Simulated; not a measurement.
Results of a calculation; reference values are marked as such.
Species: W+. Configuration: [Xe] 4f14 5d4 6s1. Level of theory: Dirac Kohn-Sham, HCTH/407, spin-unpolarised, spherical densities, point nucleus; open shells are shared between the two j in proportion to 2j + 1 (a radial shooting solver on a logarithmic mesh with Libxc functionals).

Normalised radial functions P(r) = r R(r) (large component), r in bohr:

| r | 5p1/2 | 5d3/2 |
|---|---|---|
| 0.0009263 | 0.0058 | 0.0000 |
| 0.001266 | 0.0081 | 0.0000 |
| 0.001743 | 0.0115 | 0.0000 |
| 0.002381 | 0.0165 | 0.0001 |
| 0.003253 | 0.0241 | 0.0002 |
| 0.004444 | 0.0355 | 0.0004 |
| 0.006071 | 0.0527 | 0.0008 |
| 0.008294 | 0.0779 | 0.0018 |
| 0.01142 | 0.1145 | 0.0039 |
| 0.0156 | 0.1612 | 0.0084 |
| 0.02132 | 0.2142 | 0.0175 |
| 0.02912 | 0.2579 | 0.0353 |
| 0.03978 | 0.2612 | 0.0668 |
| 0.05435 | 0.1812 | 0.1162 |
| 0.07485 | -0.0134 | 0.1797 |
| 0.1023 | -0.2576 | 0.2265 |
| 0.1397 | -0.3797 | 0.2039 |
| 0.1908 | -0.1826 | 0.0613 |
| 0.2607 | 0.2796 | -0.1723 |
| 0.3562 | 0.5629 | -0.3398 |
| 0.4905 | 0.2265 | -0.2516 |
| 0.6701 | -0.5161 | 0.0958 |
| 0.9155 | -1.0315 | 0.5054 |
| 1.251 | -0.9757 | 0.7533 |
| 1.709 | -0.5680 | 0.7500 |
| 2.353 | -0.2009 | 0.5604 |
| 3.215 | -0.0423 | 0.3238 |
| 4.392 | -0.0045 | 0.1408 |
| 6 | -0.0002 | 0.0415 |
| 8.197 | 0.0000 | 0.0063 |
| 11.2 | 0.0000 | 0.0005 |

5p1/2: eigenvalue -58.378 eV, 3 radial nodes at r = 0.0735, 0.218, 0.543 bohr, <r> = 1.17 bohr, 90 % of the charge inside 1.71 bohr. 5d3/2: eigenvalue -12.413 eV, 2 radial nodes at r = 0.208, 0.623 bohr, <r> = 1.90 bohr, 90 % of the charge inside 3.00 bohr.

Time and hardware: the calculation behind this took 0.3 s (wall time) on one thread (processor not recorded).
